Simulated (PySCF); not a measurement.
## POI, singlet: molecular constants

Level of theory: PBE0/[P def2-TZVP, O def2-TZVP, I def2-TZVP with ECP28], scalar-relativistic core potentials, density fitting, no spin–orbit coupling, PySCF.

The structure is a minimum.

```xyz
3
charge 0 multiplicity 1, angstrom
P    -1.3870    0.0000   -1.0831
O    -2.5741    0.0000   -0.2287
I     0.6633    0.0000    0.2933
```

```
Point group                                                                   : Cs
Bond lengths                                                                  : P–I 2.469 Å, P–O 1.463 Å
Bond angles                                                                   : I–P–O 110.4°
Dipole moment                                                                 : 1.75 D
Heat capacity Cp at 298.15 K                                                  : 47.8 J/(mol K)
Enthalpy at 298.15 K above 0 K                                                : 12.21 kJ/mol
Rotational symmetry number                                                    : 1
Atomisation energy without zero-point energy                                  : 840 kJ/mol
Highest occupied level                                                        : -7.96 eV
Rotational constants                                                          : 1.03, 0.0666, 0.06255 cm⁻¹
Principal quadrupole moments (Buckingham, traceless) about the centre of mass : -8.66, 2.97, 5.70 D Å
Lowest empty level                                                            : -3.44 eV
Entropy at 298.15 K and 1 bar                                                 : 292.3 J/(mol K)
Principal polarisabilities                                                    : 37.5, 43.8, 89.1 bohr³
Zero-point energy                                                             : 11.4 kJ/mol
```

Harmonic modes (masses in u: P 30.974, O 15.995, I 126.904):
```csv
symmetry,ω (cm⁻¹),IR (km/mol),μ (u),type
a',221,2.1,21.74,mixed
a',377,98.4,29.16,mixed
a',1301,159,19.11,stretch
```

Charges (e):
| atom | Mulliken | Löwdin | polar tensor | Mayer order to P1 |
| --- | --- | --- | --- | --- |
| P1 | 0.45 | 0.21 | 0.99 | – |
| O2 | -0.34 | -0.22 | -0.56 | 2.09 |
| I3 | -0.11 | 0.01 | -0.43 | 1.19 |

Mulliken populations on P1: s 5.83, p 8.28, d 0.40, f 0.04.

Outer orbital energies (eV). occupied: -20.09, -15.71, -11.99, -11.50, -11.43, -8.33, -8.14, -7.96; empty: -3.44, -1.39, 0.38, 3.78.

Counting electrons, phosphorus keeps 2 of its valence electrons outside its bonds, so the VSEPR class is AX2E1 and the expected shape is bent; with unlike ligands the computed point group is Cs.

Other isomers or separated fragments may lie lower.

The final relaxation and frequency run took of the order of 100 core-seconds on a shared host.
